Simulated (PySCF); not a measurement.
What moves σ(F)?

GIAO PBE0/pcSseg-1 on GFN2-xTB geometries (PySCF, gas phase, non-relativistic):

| SMILES | HOMO–LUMO gap (eV) | σ(F) (ppm) |
| --- | --- | --- |
| COC1=C(C)O[Si@H](F)[SiH2]1 | 5.24 | 337.3 |
| COC1=C([SiH3])[Si@@H](F)[SiH2]1 | 6.39 | 371.2 |
| COC1=C(C)[Si@@H](F)[SiH2]1 | 6.53 | 376.6 |
| CCCOC1=C(C)[Si@H](F)[SiH2]1 | 6.57 | 378.0 |
| CC1=C(OC=O)[SiH2][Si@@H]1F | 6.43 | 385.0 |

(1) Fit σ(F) as a line in the HOMO–LUMO gap. How well does it hold?

(2) A further member, `CO[C@@H]1[SiH2][Si@H](F)[C@H]1C`, has x = 6.36. What does the line predict, and what does the calculation give?

Answers

(1) σ = 169.1 + 32.2 x, with x in eV; correlation +0.96, rms deviation 4.6 ppm, largest 9.0 ppm at `CC1=C(OC=O)[SiH2][Si@@H]1F`. A larger gap weakens the paramagnetic term, which raises σ.

(2) The line gives 373.9 ppm; the calculation 378.9 ppm, a difference of 5.0 ppm, within the usual scatter of the fit.

Cost: 6 timed runs behind this (PBE0/pcSseg-1 NMR shielding; inputs of 16 to 23 atoms) needed 57 s to 1.8 min of wall time each (median 77 s), on one thread of Arm Neoverse N1. The hosts were shared with other jobs.
